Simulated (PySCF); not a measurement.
NMR data sheet: C9H10

| Item | Value |
| --- | --- |
| Formula | C9H10 |
| SMILES | C=C/C=C/C(=C)C#CC |
| Point group of the computed structure | C1 |
| Degrees of unsaturation | 5 |
| Carbon signals | 9 |
| Proton signals | 8 |

Bonds (- single, = double, # triple, : aromatic): C1=C2, C2-C3, C3=C4, C4-C5, C5=C6, C5-C7, C7#C8, C8-C9. C1 carries H10, H11; C2 carries H12; C3 carries H13; C4 carries H14; C6 carries H15, H16; C9 carries H17, H18, H19. Stereochemistry as in C=C/C=C/C(=C)C#CC. H10 is cis to C3; H16 is cis to C4; H11 is trans to C3; H15 is trans to C4.

Calculated, not measured (PySCF 2.14.0 with density-fitted response routines): NMR shieldings at PBE0/pcSseg-1/GIAO, geometry: GFN2-xTB. Fast rotation and ring inversion assumed for equivalent nuclei, a single conformation, non-relativistic, no solvent.

References, each an isolated molecule treated in the same way: TMS for 1H (31.72 ppm) and 13C (186.93 ppm).

| carbon | δC, type | δH (multiplicity) | HMBC from (2–3 bonds) | span of the C tensor (ppm) |
| --- | --- | --- | --- | --- |
| C1 | 126.4, CH2 | H10 5.65 (m); H11 5.52 (m) | H13, H12 | 208 |
| C2 | 145.3, CH | 6.70 (m) | H13, H14, H10, H11 | 225 |
| C3 | 142.6, CH | 6.96 (m) | H12, H14, H10, H11 | 195 |
| C4 | 140.6, CH | 6.33 (d) | H13, H12, H15, H16 | 184 |
| C5 | 137.4, C | – | H13, H14, H15, H16 | 212 |
| C6 | 131.7, CH2 | H15 5.80 (m); H16 5.66 (m) | H14 | 206 |
| C7 | 83.4, C | – | H14, H15, H16, H17/H18/H19 | 267 |
| C8 | 98.4, C | – | H17/H18/H19 | 206 |
| C9 | 5.6, CH3 | 2.26 (s) | – | 21 |

1. Carbon types of the structure: 3 × C, 3 × CH, 2 × CH2, 1 × CH3, which accounts for all hydrogens.
2. δC 145.3, 142.6, 140.6: alkene CH; the olefinic region.
3. δC 137.4: fully substituted alkene carbon; as expected for a trigonal carbon in a double bond.
4. δC 131.7, 126.4: terminal =CH2 carbon; as expected for a trigonal carbon in a double bond.
5. δC 98.4, 83.4: alkyne carbon; sp carbons lie upfield of alkene carbons because the cylindrical π system leaves one tensor component strongly shielded.
6. δC 5.6: propargylic methyl carbon; saturated and bonded to C and H only.

Shifts are as computed. Against solution values, carbons near 30 ppm lie about +3 ppm off and those near 130 ppm about +5 ppm. Of 1211 compounds with measured shifts, 218 miss one by over three times the rms of a fit or turn the order of signals round; such compounds aren't used in these exercises. Multiplicities follow the n + 1 count of equivalent neighbours, as no J values were calculated; m marks all less simple cases, F and P coupling included.

Timing: the PBE0/pcSseg-1 NMR shielding run behind this (19 atoms in its input) took 64 s of wall time on one thread of Arm Neoverse N1, with a peak memory of 0.95 GiB. The host was shared with other jobs.
